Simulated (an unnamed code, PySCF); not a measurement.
Mean bond length (Å) of eight silicon and germanium compounds: PBE-D3(BJ) beside ωB97X-D3(BJ), computed with the unnamed code and PySCF for isolated molecules in the bases named; differences from unrounded values. The eight are the first of their class met in an unordered collection, after screening for sound electronic states; none was chosen by its value. Each level has its own optimised geometry.

```json
[
 {"molecule": "C2H12N2Si2, SMILES N[Si@@H](N(C)[SiH3])C", "basis": "def2-SVP", "ωB97X-D3(BJ)": "1.364", "PBE-D3(BJ)": "…", "difference": "…"},
 {"molecule": "ethyl(silyl)silane (C2H10Si2), SMILES CC[SiH2][SiH3]", "basis": "def2-SVP", "ωB97X-D3(BJ)": "1.443", "PBE-D3(BJ)": "1.453", "difference": "0.010"},
 {"molecule": "Si(F)(Br)(NH2)2 (BrFH4N2Si), SMILES N[Si](N)(Br)F", "basis": "def2-SVP", "ωB97X-D3(BJ)": "1.412", "PBE-D3(BJ)": "…", "difference": "…"},
 {"molecule": "Cl₂GeH₄OSi, SMILES O[Si](Cl)(Cl)[GeH3]", "basis": "def2-SVP", "ωB97X-D3(BJ)": "1.710", "PBE-D3(BJ)": "1.729", "difference": "0.018"},
 {"molecule": "Cl₂GeH₄Si, SMILES Cl[SiH]([GeH3])Cl", "basis": "def2-SVP", "ωB97X-D3(BJ)": "1.795", "PBE-D3(BJ)": "1.814", "difference": "0.019"},
 {"molecule": "GeH7NOSi, SMILES [NH]([GeH2][OH])[SiH3]", "basis": "def2-SVP", "ωB97X-D3(BJ)": "1.487", "PBE-D3(BJ)": "1.502", "difference": "0.015"},
 {"molecule": "C4H9FSi, SMILES C(/F)(=C/C)[SiH2]C", "basis": "def2-SVP", "ωB97X-D3(BJ)": "1.332", "PBE-D3(BJ)": "…", "difference": "…"},
 {"molecule": "C4H9NSi, SMILES CN=C1C[SiH2]C1", "basis": "def2-SVP", "ωB97X-D3(BJ)": "1.353", "PBE-D3(BJ)": "1.361", "difference": "0.008"}
]
```

### Question
Complete the blanks. (Estimate from the structure and the level; the computed values follow.)

### Answer

- C4H9FSi, SMILES C(/F)(=C/C)[SiH2]C, PBE-D3(BJ): 1.340
- C4H9FSi, SMILES C(/F)(=C/C)[SiH2]C, difference: 0.008
- C2H12N2Si2, SMILES N[Si@@H](N(C)[SiH3])C, PBE-D3(BJ): 1.374
- C2H12N2Si2, SMILES N[Si@@H](N(C)[SiH3])C, difference: 0.010
- Si(F)(Br)(NH2)2 (BrFH4N2Si), SMILES N[Si](N)(Br)F, PBE-D3(BJ): 1.425
- Si(F)(Br)(NH2)2 (BrFH4N2Si), SMILES N[Si](N)(Br)F, difference: 0.013

PBE-D3(BJ) lies below ωB97X-D3(BJ) in 0 and above it in 8 of the eight; the mean signed difference is 0.013 and the largest 0.019 Å.
